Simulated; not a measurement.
Tb2+, configuration [Xe] 4f9.

Calculated with a radial shooting solver on a logarithmic mesh with Libxc functionals: scalar-relativistic Kohn-Sham, r2SCAN, spin-polarised, spherical densities, finite nucleus; open shells are filled with parallel spins first (spin-orbit coupling, left out, can overturn this in heavy ions); meta-GGA in the generalised Kohn-Sham scheme; Fermi nuclear charge, rms radius 5.06 fm.

Energy parts (eV):
total: -318612.65
kinetic: 342889.65
electron-nucleus: -777772.50
Hartree: 123244.81
exchange-correlation: -6974.61

Orbitals (lengths in bohr, moments of r in powers of bohr):
orbital  occ.  eigenvalue (eV)      <r^4>      <r>      <r^2>
1s up       1        -51942.47  1.065e-06  0.02151  0.0006318
1s down     1        -51942.47  1.065e-06  0.02151  0.0006318
2s down     1        -8643.350  0.0001682  0.09147   0.009885
2s up       1        -8643.343  0.0001683  0.09148   0.009886
2p up       3        -7678.591  0.0001264  0.08089   0.007990
2p down     3        -7678.586  0.0001264  0.08089   0.007990
3s up       1        -1936.435   0.006447   0.2391    0.06533
3s down     1        -1934.049   0.006426   0.2389    0.06523
3p up       3        -1637.356   0.006786   0.2379    0.06563
3p down     3        -1634.969   0.006759   0.2377    0.06551
3d up       5        -1247.350   0.005416   0.2167    0.05515
3d down     5        -1245.503   0.005385   0.2164    0.05501
4s up       1        -400.5822     0.1596   0.5419     0.3313
4s down     1        -395.0475     0.1595   0.5419     0.3312
4p up       3        -301.6733     0.2099   0.5739     0.3745
4p down     3        -296.1259     0.2102   0.5739     0.3746
4d up       5        -165.3685     0.3341   0.6242     0.4521
4d down     5        -159.7909     0.3383   0.6250     0.4537
5s up       1         -63.8014      5.702    1.320      1.960
5s down     1         -61.1481      6.197    1.346      2.038
5p up       3         -40.2117      11.22    1.542      2.697
5p down     3         -38.4015      12.33    1.577      2.821
4f up       7         -18.3536      3.059   0.8698      1.010
4f down     2         -13.4700      5.309   0.9354      1.222
6s up       0         -13.4566      264.0    3.459      13.41
5d up       0         -13.3179      82.82    2.405      6.799
6s down     0         -12.9180      298.0    3.561      14.23
5d down     0         -12.5255      97.86    2.496      7.349

The highest occupied level is 4f down at -13.470 eV. Summed over all electrons, <r^2> = 38.65 bohr^2, which gives a Langevin (diamagnetic) susceptibility term of -30.6 x 10^-6 cm^3/mol. The density falls to 0.001 e/bohr^3 at r = 3.40 bohr.

The calculation behind this needed 0.32 s of wall time on one thread (processor not recorded).
